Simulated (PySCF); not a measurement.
C3H6NSi (doublet state).
Structure used (GFN2-xTB), in Å, numbered top down from 1:
```xyz
11
C3H6NSi angstrom
Si    -1.5350    1.0583   -0.5547
C     -0.7922   -0.5548    0.1255
C      0.6970   -0.5833   -0.1083
C      1.6336   -0.0787    0.8743
N      1.5892   -1.3316    0.8454
H     -1.0532    2.2352    0.1602
H     -1.3909    1.1815   -1.9995
H     -1.2460   -1.4230   -0.3561
H     -0.9871   -0.6480    1.1955
H      1.0011   -0.6025   -1.1511
H      2.0891    0.7495    1.3620
```

The hyperfine couplings belong to this conformer and change with its torsions.

Identity: `[SiH2]C[C@H]1C=N1` [radical].

Level of theory: UKS B3LYP, pcH-1 on C H N Si, non-relativistic, mean-field spin-orbit, GIAO (PySCF). The structure is a single GFN2-xTB conformer in the gas phase; no vibrational or solvent corrections. The geometry wasn't refined by DFT: couplings that depend on bond lengths, twists or pyramidal angles can differ widely from those at the functional's own minimum, by a factor of two or more for some ions and for spin on atoms past the first row. The SCF solution wasn't tested for stability.

Q: Where do the isotropic ENDOR lines of H6/H7, H9, H11, H8 and H10 fall at 341.1 mT, to first order?

A: For S = 1/2 in fast tumbling each set of equivalent nuclei gives two lines, ν± = |νn ± a/2| to first order, with νn = g_N μN B/h and μN/h = 7.62259 MHz/T.

```
nuclei  isotope     g_N  νn (MHz)  a_iso (MHz)  lower line (MHz)  upper line (MHz)
 H6/H7       1H  5.5857     14.52        24.47              2.29             26.76
    H9       1H  5.5857     14.52         3.27             12.89             16.16
   H11       1H  5.5857     14.52         2.23             13.41             15.64
    H8       1H  5.5857     14.52         1.25             13.90             15.15
   H10       1H  5.5857     14.52        -0.91             14.07             14.98
```

Q: Which pairs are centred on the nuclear Larmor frequency, and which on half the coupling?

A: Centred on νn, since |a| < 2νn: H6/H7, H9, H11, H8 and H10. No pair has |a| > 2νn.

Q: At what field would the lower line of H6/H7 fall to zero frequency?

A: Where νn = |a|/2, that is B = 12.23 MHz/(5.5857 × 7.62259 MHz/T) = 287 mT, as far as first order holds there.

Means are taken over nuclei equivalent by connectivity, which assumes that they swap fast.

The largest Mulliken spin population is on Si1 (+0.99). The angles at Si1 add up to 337.8°, so it is pyramidal.

Time: 28 s (with the writing of density and orbital grids); peak memory 0.68 GiB. Hardware: one thread of an Arm Neoverse V1, no GPU, on a shared host.
